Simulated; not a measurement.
Isolated molecules relaxed with PBE0-D4/def2-TZVP; ΔE leaves out vibrations. CCSD(T)/CBS is the MP2 limit (def2-TZVPP, def2-QZVPP) plus CCSD(T) − MP2 in def2-TZVPP, frozen cores. DFT in def2-TZVPP. B3LYP here is the variant with VWN-RPA as its local correlation; programs differ in this. Elements past krypton have def2 core potentials. For In outer-core shells are correlated without core-valence functions, which leaves a few kJ/mol of doubt a bond. Each species was taken in one conformer, which may not be the lowest.

Consider the formal exchange of groups at the In–N bond: `[NH2][In]([NH2])[SH]` + `CCCC` → `C[CH2][In]([NH2])[SH]` + `CCN`.

| level | ΔE (kJ/mol) |
| --- | --- |
| B3LYP-D4 | 58.0 |
| ωB97X-V | 62.2 |
| r2SCAN | 60.8 |
| PBE0 | 57.9 |
| MP2/def2-QZVPP | 64.9 |
| SCS-MP2/def2-QZVPP | 65.4 |
| MP2/CBS(def2) | 65.6 |
| CCSD/CBS(def2) | 64.7 |

Problem. What does CCSD(T)/CBS give? (An estimate is asked.)

Solution. Computed: +64.0 kJ/mol. The listed levels differ from it by -6.0, -1.8, -3.2, -6.1, 0.9, 1.4, 1.6, 0.7 kJ/mol.

Largest T1 diagnostic among the species: 0.014.

In def2-TZVPP, CCSD(T) changes the Hartree–Fock value by −5.6 kJ/mol (the triples alone add −0.6 kJ/mol) and MP2 changes it by −4.0 kJ/mol.

CCSD(T)/CBS has its own doubt, a few kJ/mol and more with outer-core shells, so smaller differences from it don't rank the levels.

Wall times of runs on species here (9 to 14 atoms): PBE0-D4/def2-TZVPP single point (4 runs), 1.2 to 4.2 s each on 2 to 4 threads, plus one NVIDIA H100 GPU for one of the runs; PBE0-D4/def2-TZVP vibrational analysis (3 runs), 47 s to 3.1 min each on 2 to 4 threads. The processor was AMD EPYC 7R13 (where recorded). Some hosts and some GPUs were shared with other jobs. The program was a development build.
